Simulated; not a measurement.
Problem. Neutral roentgenium, 111 electrons, occupied as [Rn] 5f14 6d10 7p1 (a chosen configuration; the ground configuration is not known). Calculated with a radial shooting solver on a logarithmic mesh with Libxc functionals: Dirac Kohn-Sham, PBE, spin-unpolarised, spherical densities, point nucleus; open shells fill j = l - 1/2 first. Some entries of the table are withheld. Estimate them.

orbital,occ.,eigenvalue (eV),<r> (bohr)
1s1/2,2,-188163.2,0.009897
2s1/2,2,-38064.44,0.04070
2p1/2,2,-36843.87,0.03180
2p3/2,4,-26487.58,0.04509
3s1/2,2,-10156.42,0.1080
3p1/2,2,-9618.615,0.1002
3p3/2,4,-7118.701,0.1239
3d3/2,4,-6366.033,0.1056
3d5/2,6,-5936.853,0.1121
4s1/2,2,-2878.629,0.2320
4p1/2,2,-2627.299,0.2282
4p3/2,4,-1918.034,0.2716
4d3/2,4,-1553.249,(1)
4d5/2,6,-1438.386,(2)
4f5/2,6,-959.3579,0.2540
4f7/2,8,-925.7136,0.2594
5s1/2,2,-734.7258,0.4604
5p1/2,2,-625.4871,0.4696
5p3/2,4,-424.3775,0.5553
5d3/2,4,-272.7171,0.5889
5d5/2,6,-244.2997,0.6148
6s1/2,2,-127.5854,0.9499
6p1/2,2,-89.6082,1.022
5f5/2,6,-66.6864,0.7236
5f7/2,8,-60.8711,0.7414
6p3/2,4,-49.4074,1.266
6d3/2,4,-9.3331,1.745
6d5/2,6,-6.5620,1.915
7p1/2,1,(3),3.427
7p3/2,0,(4),5.213

Solution. 
(1) 4d3/2 <r> (bohr): 0.2631
(2) 4d5/2 <r> (bohr): 0.2746
(3) 7p1/2 eigenvalue (eV): -3.0683
(4) 7p3/2 eigenvalue (eV): -1.0464

Run time: the run behind this took 0.25 s of wall time on one thread (processor not recorded).
